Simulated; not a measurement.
All-electron atom: Ds26+ in [Xe] 4f14 5d10 5f(5/2: 5, 7/2: 0) 6s1 (not the ground configuration). All-electron calculation, Dirac Kohn-Sham, relativistic LDA (MacDonald-Vosko exchange, VWN5 correlation), spin-unpolarised, spherical densities, finite nucleus; Fermi nuclear charge, rms radius 6.05 fm (estimated from 0.836 A^(1/3) + 0.57 fm). Program: a radial shooting solver on a logarithmic mesh with Libxc functionals.

Unscreened Slater integrals over Kohn-Sham orbitals (cm^-1). Large and small components are both included. Empty in this configuration: 5f7/2.

integral          value
F0(5f5/2,5f5/2)  313600
F2(5f5/2,5f5/2)  162810
F4(5f5/2,5f5/2)  110740
F0(5f5/2,6s1/2)  261560
G3(5f5/2,6s1/2)   58054
F0(5f5/2,5d5/2)  323720
F2(5f5/2,5d5/2)  168340
F4(5f5/2,5d5/2)  114840
G1(5f5/2,5d5/2)  208030
G3(5f5/2,5d5/2)  133700
G5(5f5/2,5d5/2)   97629
F0(5f5/2,5d3/2)  328740
F2(5f5/2,5d3/2)  169880
G1(5f5/2,5d3/2)  210970
G3(5f5/2,5d3/2)  134800
F0(5f5/2,5f7/2)  311350
F2(5f5/2,5f7/2)  161730
F4(5f5/2,5f7/2)  110010
G2(5f5/2,5f7/2)  161140
G4(5f5/2,5f7/2)  109670
G6(5f5/2,5f7/2)   82570
F0(6s1/2,6s1/2)  235010
F0(6s1/2,5d5/2)  266760
G2(6s1/2,5d5/2)   51164
F0(6s1/2,5d3/2)  269110
G2(6s1/2,5d3/2)   45279
F0(6s1/2,5f7/2)  260470
G3(6s1/2,5f7/2)   60068
F0(5d5/2,5d5/2)  335530
F2(5d5/2,5d5/2)  177330
F4(5d5/2,5d5/2)  122460
F0(5d5/2,5d3/2)  341190
F2(5d5/2,5d3/2)  179770
G2(5d5/2,5d3/2)  178540
G4(5d5/2,5d3/2)  123350
F0(5d5/2,5f7/2)  321210
F2(5d5/2,5f7/2)  166890
F4(5d5/2,5f7/2)  113790
G1(5d5/2,5f7/2)  206900
G3(5d5/2,5f7/2)  132750
G5(5d5/2,5f7/2)   96896
F0(5d3/2,5d3/2)  347290
F2(5d3/2,5d3/2)  183070
F0(5d3/2,5f7/2)  326070
F2(5d3/2,5f7/2)  168130
G3(5d3/2,5f7/2)  132760
G5(5d3/2,5f7/2)   96760
F0(5f7/2,5f7/2)  309170
F2(5f7/2,5f7/2)  160770
F4(5f7/2,5f7/2)  109410
F6(5f7/2,5f7/2)   82378

Cost: the calculation behind this took 0.12 s of wall time on one thread (processor not recorded).
